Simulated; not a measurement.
Computed with an electronic-structure code on PBE0-D4/def2-TZVP structures; ΔE is electronic, products minus reactants. CCSD(T)/CBS adds triple-zeta CCSD(T) − MP2 to the extrapolated MP2 energy (def2 sets, frozen cores). This one scheme is used for every species. Double bonds are as drawn, so ΔE can hold a change between cis and trans. Functionals use def2-TZVPP. Each species was taken in one conformer, which may not be the lowest.

`N/C=C\N` + `[CH3][AlH2]` → `N/C=C/[CH2][AlH2]` + NH₃  (formal exchange of groups at a C–N bond)

**Question.** Is it downhill or uphill in electronic energy at CCSD(T)/CBS, and by how much? (Best estimate.)

**Answer.** The program gave: Downhill: ΔE = -33.5 kJ/mol.

**Question.** What do these levels give: BHLYP-D4, CAM-B3LYP-D4, ωB97M-V, PBE, revPBE, BLYP, r2SCANh, RPA@PBE/def2-TZVPP, MP2/def2-TZVPP, CCSD/def2-TZVPP, MP2/CBS(def2), CCSD/CBS(def2)? (Estimate.)

**Answer.** Computed: BHLYP-D4 -27.4, CAM-B3LYP-D4 -24.5, ωB97M-V -33.9, PBE -36.2, revPBE -32.2, BLYP -20.0, r2SCANh -40.4, RPA@PBE/def2-TZVPP -32.5, MP2/def2-TZVPP -41.1, CCSD/def2-TZVPP -29.8, MP2/CBS(def2) -40.2, CCSD/CBS(def2) -28.8 kJ/mol.

Largest T1 diagnostic among the species: 0.012.

Leaving LDA and LC-ωPBE aside and taking each functional with its dispersion term where it has one, the values, not all of them listed here, spread over 17.9 kJ/mol, from r2SCAN-D4 to CAM-B3LYP-D4. LDA lies −8.4 kJ/mol from PBE without D4. In def2-TZVPP, CCSD(T) changes the Hartree–Fock value by −22.7 kJ/mol (the triples alone add −4.6 kJ/mol) and MP2 changes it by −29.4 kJ/mol. At CCSD(T), def2-SVP lies +6.0 kJ/mol from the extrapolated value and def2-TZVPP −0.9 kJ/mol.

Wall times of runs on species here (4 to 13 atoms): BHLYP-D4/def2-TZVPP single point (4 runs), 0.97 to 3.1 s each; LC-wPBE/def2-TZVPP single point (3 runs), 0.75 to 2.6 s each; B97M-V/def2-TZVPP single point (4 runs), 1.2 to 7.5 s each; PBE0-D4/def2-TZVP vibrational analysis (4 runs), 7.5 s to 2.7 min each. They ran on 2 to 4 threads of AMD EPYC 7R13 or Intel Xeon Platinum 8375C (where recorded). Some hosts were shared, so the times are rough. The program was a development build.
